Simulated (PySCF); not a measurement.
Isomers of C10H8O, one GFN2-xTB conformer each. Single-point energies are computed at PBE0/pcSseg-1 (PySCF, gas phase, no added dispersion term), electronic only.

| SMILES | GFN2-xTB relative energy (kcal/mol) |
| --- | --- |
| C1=C[C@@H]2C(c3ccco3)=C[C@H]12 | 60.1 |
| c1ccc(-c2ccco2)cc1 | 0.0 |
| CC#CC#CCc1ccco1 | 69.6 |
| c1ccc(-c2ccoc2)cc1 | 1.8 |

Conformers: `[CH:1]1=[CH:2][C@@H:3]2[C:4]([c:5]3[cH:6][cH:7][cH:8][o:9]3)=[CH:10][C@H:11]12` with C3–C4–C5–C6 -1°; `[cH:1]1[cH:2][cH:3][c:4](-[c:5]2[cH:6][cH:7][cH:8][o:9]2)[cH:10][cH:11]1` with C3–C4–C5–C6 180°; `[CH3:1][C:2]#[C:3][C:4]#[C:5][CH2:6][c:7]1[cH:8][cH:9][cH:10][o:11]1` with C5–C6–C7–C8 62°; `[cH:1]1[cH:2][cH:3][c:4](-[c:5]2[cH:6][cH:7][o:8][cH:9]2)[cH:10][cH:11]1` with C3–C4–C5–C6 156°.

What does PBE0/pcSseg-1 give for the same structures?

```tsv
SMILES	PBE0/pcSseg-1 E (Eh)	PBE0/pcSseg-1 (kcal/mol)	GFN2-xTB (kcal/mol)	point group
c1ccc(-c2ccco2)cc1	-460.49225	0.0	0.0	Cs
c1ccc(-c2ccoc2)cc1	-460.48706	3.3	1.8	C1
C1=C[C@@H]2C(c3ccco3)=C[C@H]12	-460.37130	75.9	60.1	C1
CC#CC#CCc1ccco1	-460.35862	83.9	69.6	C1
```

Both levels put the same isomer lowest; measured from each level's own lowest isomer, the values differ by up to 15.8 kcal/mol (C1=C[C@@H]2C(c3ccco3)=C[C@H]12: 60.1 against 75.9). As drawn, the highest has a C≡C bond, which the lowest lacks.

Which frontier levels, dipoles and rotational constants go with these structures?

| SMILES | HOMO (eV, PBE0/pcSseg-1) | LUMO (eV) | dipole (D) | A, B, C (MHz) |
| --- | --- | --- | --- | --- |
| c1ccc(-c2ccco2)cc1 | -6.05 | -1.00 | 0.61 | 3575, 705.3, 589.1 |
| c1ccc(-c2ccoc2)cc1 | -6.35 | -0.69 | 0.48 | 3606, 671.5, 573.7 |
| C1=C[C@@H]2C(c3ccco3)=C[C@H]12 | -5.96 | -0.98 | 0.69 | 3500, 711.1, 633.3 |
| CC#CC#CCc1ccco1 | -6.41 | -0.30 | 0.81 | 3172, 381.9, 362.4 |

Cost: 4 timed runs behind this (PBE0/pcSseg-1 NMR shielding; inputs of 19 atoms) took 45 to 58 s of wall time each, on one thread of Arm Neoverse V1 or Intel Xeon Platinum 8488C (where recorded). Some hosts were shared with other jobs, which can slow a run.
